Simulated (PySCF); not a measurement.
The aim was a calculation of H$_{2}$BClSe, singlet, at a GFN2-xTB geometry with CASSCF(10,8)/6-31G* in PySCF.

The PySCF input:
```python
from pyscf import gto, scf, mcscf
import numpy

mol = gto.Mole()
mol.atom = '''
    B    -0.030303    0.103811   -0.973233
    Cl   -1.690953    0.457384   -1.050743
    H     0.610456    0.068451   -1.952154
    Se    0.840522   -0.243145    0.679931
    H    -0.290498   -0.096123    1.563312
'''
mol.basis = '6-31g*'
mol.charge = 0
mol.spin = 0
mol.verbose = 4
mol.build()

mf = scf.RHF(mol)
mf.kernel()
mc = mcscf.CASSCF(mf, 10, 8)
mc.fix_spin_(ss=0.0)
mc.kernel()
occ = numpy.linalg.eigvalsh(mc.fcisolver.make_rdm1(mc.ci, mc.ncas, mc.nelecas))[::-1]
ss = mc.fcisolver.spin_square(mc.ci, mc.ncas, mc.nelecas)[0]
print('natural occupations', occ.round(4), ' <S^2>', round(ss, 4))
```

What the program printed (banner, timings and long lists left out):

```
PySCF version 2.14.0

[INPUT] verbose = 4
[INPUT] num. atoms = 5
[INPUT] num. electrons = 58
[INPUT] charge = 0
[INPUT] spin (= nelec alpha-beta = 2S) = 0
[INPUT] symmetry False subgroup None
[INPUT] Mole.unit = angstrom
[INPUT] Symbol           X                Y                Z      unit          X                Y                Z       unit  Magmom
[...]
nuclear repulsion = 200.291399742439
number of shells = 30
number of NR pGTOs = 181
number of NR cGTOs = 68
basis = 6-31g*
ecp = {}

******** <class 'pyscf.scf.hf.RHF'> ********
method = RHF
initial guess = minao
damping factor = 0
level_shift factor = 0
DIIS = <class 'pyscf.scf.diis.CDIIS'>
diis_start_cycle = 1
diis_space = 8
diis_damp = 0
SCF conv_tol = 1e-09
SCF conv_tol_grad = None
SCF max_cycles = 50
direct_scf = True
direct_scf_tol = 1e-13
Set gradient conv threshold to 3.16228e-05
Initial guess from minao.
init E= -2884.41562822251
[...]
cycle= 1 E= -2884.871659356  delta_E= -0.456  |g|= 0.337  |ddm|= 2.09
[...]
cycle= 2 E= -2884.91189784923  delta_E= -0.0402  |g|= 0.152  |ddm|= 0.559
[...]
cycle= 3 E= -2884.91920806657  delta_E= -0.00731  |g|= 0.0366  |ddm|= 0.196
[...]
cycle= 4 E= -2884.91996302368  delta_E= -0.000755  |g|= 0.00844  |ddm|= 0.0856
[...]
cycle= 5 E= -2884.91999820091  delta_E= -3.52e-05  |g|= 0.00241  |ddm|= 0.0193
[...]
cycle= 6 E= -2884.92000220994  delta_E= -4.01e-06  |g|= 0.000812  |ddm|= 0.00754
[...]
cycle= 7 E= -2884.9200027034  delta_E= -4.93e-07  |g|= 0.000259  |ddm|= 0.00249
[...]
cycle= 8 E= -2884.9200027685  delta_E= -6.51e-08  |g|= 6.38e-05  |ddm|= 0.000934
[...]
cycle= 9 E= -2884.92000277307  delta_E= -4.57e-09  |g|= 1.66e-05  |ddm|= 0.00024
[...]
cycle= 10 E= -2884.92000277339  delta_E= -3.19e-10  |g|= 5.15e-06  |ddm|= 6.28e-05
[...]
Extra cycle  E= -2884.92000277341  delta_E= -2.27e-11  |g|= 2.58e-06  |ddm|= 1.32e-05
converged SCF energy = -2884.92000277341

******** <class 'pyscf.mcscf.mc1step.CASSCF'> ********
CAS (4e+4e, 10o), ncore = 25, nvir = 33
max_cycle_macro = 50
max_cycle_micro = 4
conv_tol = 1e-07
conv_tol_grad = None
orbital rotation max_stepsize = 0.02
orbital rotation threshold for CI restart = 0.01
augmented hessian ah_max_cycle = 30
augmented hessian ah_conv_tol = 1e-12
augmented hessian ah_linear dependence = 1e-14
augmented hessian ah_level shift = 1e-08
augmented hessian ah_start_tol = 2.5
augmented hessian ah_start_cycle = 3
augmented hessian ah_grad_trust_region = 3
kf_trust_region = 3
kf_interval = 4
ci_response_space = 4
[...]
CASCI E = -2884.93344837029  S^2 = 0.0000000
[...]
               |grad[o]|=0.00604  |grad[c]|=0.00662  |ddm|=0.0057  |maxRot[o]|=0.0613
macro iter  11 ( 21 JK    4 micro), CASSCF E = -2884.99395140292  dE = -8.05554223e-05  S^2 = 0.0000000
               |grad[o]|=0.004  |grad[c]|=0.00551  |ddm|=0.00356  |maxRot[o]|=0.0472
macro iter  12 ( 21 JK    4 micro), CASSCF E = -2884.99401002432  dE = -5.86214046e-05  S^2 = 0.0000000
               |grad[o]|=0.00351  |grad[c]|=0.00531  |ddm|=0.00226  |maxRot[o]|=0.045
macro iter  13 ( 21 JK    4 micro), CASSCF E = -2884.99430335716  dE = -2.93332842e-04  S^2 = 0.0000000
               |grad[o]|=0.00321  |grad[c]|=0.00949  |ddm|=0.00229  |maxRot[o]|=0.139
macro iter  14 ( 21 JK    4 micro), CASSCF E = -2884.99641638890  dE = -2.11303173e-03  S^2 = 0.0000000
               |grad[o]|=0.00326  |grad[c]|=0.0156  |ddm|=0.00744  |maxRot[o]|=0.309
macro iter  15 ( 21 JK    4 micro), CASSCF E = -2884.99992220830  dE = -3.50581940e-03  S^2 = 0.0000000
               |grad[o]|=0.00462  |grad[c]|=0.0161  |ddm|=0.0111  |maxRot[o]|=0.308
macro iter  16 ( 20 JK    4 micro), CASSCF E = -2885.00206416202  dE = -2.14195372e-03  S^2 = 0.0000000
               |grad[o]|=0.00603  |grad[c]|=0.013  |ddm|=0.0112  |maxRot[o]|=0.231
macro iter  17 ( 13 JK    4 micro), CASSCF E = -2885.00224667123  dE = -1.82509214e-04  S^2 = 0.0000000
               |grad[o]|=0.00668  |grad[c]|=0.00667  |ddm|=0.00305  |maxRot[o]|=0.0617
macro iter  18 ( 12 JK    3 micro), CASSCF E = -2885.00226157860  dE = -1.49073676e-05  S^2 = 0.0000000
               |grad[o]|=0.00122  |grad[c]|=0.00038  |ddm|=0.000819  |maxRot[o]|=0.0147
macro iter  19 ( 10 JK    2 micro), CASSCF E = -2885.00226202080  dE = -4.42199507e-07  S^2 = 0.0000000
               |grad[o]|=0.000219  |grad[c]|=0.000189  |ddm|=0.000166  |maxRot[o]|=0.00332
macro iter  20 (  6 JK    1 micro), CASSCF E = -2885.00226206167  dE = -4.08713277e-08  S^2 = 0.0000000
               |grad[o]|=3.08e-05  |grad[c]|=0.000162  |ddm|=2.98e-05  |maxRot[o]|=0.00232
1-step CASSCF converged in  20 macro (374 JK  74 micro) steps
CASSCF canonicalization
Density matrix diagonal elements [1.99056791 1.96688766 1.96647835 1.96733822 0.02339923 0.03063185
 0.02050861 0.01183472 0.01038065 0.01197282]
CASSCF energy = -2885.00226206167
CASCI E = -2885.00226206167  E(CI) = -12.2115867371563  S^2 = 0.0000000
natural occupations [1.9914 1.9726 1.9667 1.962  0.0314 0.0235 0.0214 0.012  0.0116 0.0074]  <S^2> 0.0
```

**Question.** What went wrong, and how is it mended?

**Answer.** The numbers of orbitals and electrons are swapped; PySCF takes orbitals first. The run ends without an error, but with the wrong result: -2885.00226 Eh against -2884.96989 Eh for the correct input (-20.31 kcal/mol). Mend: CASSCF(mf, 8, 10).
```diff
 mf.kernel()
-mc = mcscf.CASSCF(mf, 10, 8)
+mc = mcscf.CASSCF(mf, 8, 10)
 mc.fix_spin_(ss=0.0)
```
